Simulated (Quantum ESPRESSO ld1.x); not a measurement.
The numbers below are computed, except where a source is named.
Task: The aim is the caesium ion Cs+ in [Xe]. This ld1.x (Quantum ESPRESSO 7.5) run was made with `OMP_NUM_THREADS=1 ld1.x < ld1.in > ld1.out`. Can the result be used? Name any fault.

```
 &input
    zed=55.0,
    iswitch=1,
    rel=1,
    dft='PW',
    config='[Xe] 6s4',
    verbosity='high',
    prefix='ld1',
    max_out_wfc=37,
    file_charge='ld1.rho',
 /
```

Output (excerpt):

```
     Program LD1 v.7.5 starts

 %%%%%%%%%%%%%%%%%%%%%%%%%%%%%%%%%%%%%%%%%%%%%%%%%%%%%%%%%%%%%%%%%%%%%%%%%%%%%%
     Error in routine el_config (12):
     wrong occupancy:4
 %%%%%%%%%%%%%%%%%%%%%%%%%%%%%%%%%%%%%%%%%%%%%%%%%%%%%%%%%%%%%%%%%%%%%%%%%%%%%%

     stopping ...
```

Result: No (refused). The line at issue: config='[Xe] 6s4'. The program stops in el_config with "wrong occupancy:4": an s shell holds at most 2 electrons. The sound input gives -7780.687 hartree.
